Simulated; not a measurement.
`C[Si]1(C)CO1` + HBr → `C[Si]1(Br)CO1` + CH₄ at 400 K and 1 bar (ligand exchange at the Si–C bond).

Isolated molecules relaxed with PBE0-D4/def2-TZVP; ΔE leaves out vibrations. CBS: MP2 limit from def2 TZ/QZ plus the TZ coupled-cluster correction, frozen cores. This one scheme is used for every species. For Br outer-core shells are correlated without core-valence functions, which leaves a few kJ/mol of doubt a bond. Scalar relativity is left out up to krypton.

| species | CCSD(T)/CBS energy (Eh) | H − E (kJ/mol) | S (J/(mol·K)) |
| --- | --- | --- | --- |
| `C[Si]1(C)CO1` | -483.23879 | 309.1 | 381.7 |
| HBr | -2573.91920 | 27.6 | 207.2 |
| `C[Si]1(Br)CO1` | -3016.73548 | 213.6 | 381.6 |
| CH₄ | -40.46206 | 131.3 | 197.2 |

H − E and S are ideal-gas, rigid-rotor, harmonic terms from PBE0-D4/def2-TZVP, for one conformer and one mirror image of each species. 1 Eh = 2625.50 kJ/mol, R = 8.31446 J/(mol·K).

By hand: ΔE, ΔH, ΔS and ΔG.

ΔE = (-3016.73548) + (-40.46206) − (-483.23879) − (-2573.91920) = -0.03955 Eh = -103.8 kJ/mol. Δ(H − E) = 213.6 + 131.3 − 309.1 − 27.6 = 8.2, so ΔH = -95.6 kJ/mol. ΔS = 381.6 + 197.2 − 381.7 − 207.2 = -10.1 J/(mol·K). ΔG = -95.6 − 400 × (-10.1)/1000 = -91.6 kJ/mol.

By hand: the equilibrium constant, and the temperature at which ΔG would vanish if ΔH and ΔS stayed fixed.

log₁₀ K = −ΔG/(RT ln 10) = 12.0. ΔG = 0 at ΔH/ΔS = 9465 K, far beyond where these terms or the molecules hold.

The number of gas molecules stays the same, so ΔS is small and ΔH decides. A doubt of 5 kJ/mol in ΔE shifts log₁₀ K by 0.7 here. Other conformers and mirror images would add mixing entropy, several J/(mol·K) or more a flexible species. These are equilibria of isolated gas molecules and say nothing of rates. Largest T1 diagnostic: 0.012 (customary marks: 0.02 for closed shells, 0.045 for open ones).

Wall times of runs on species here (2 to 13 atoms): PBE0-D4/def2-TZVP relaxation (4 runs), 0.85 to 59 s each; PBE0-D4/def2-TZVP vibrational analysis (4 runs), 1.7 s to 5.2 min each. They ran on 2 to 4 threads of various AMD EPYC and Arm Neoverse processors (where recorded). Some hosts were shared with other jobs. The program was a development build.
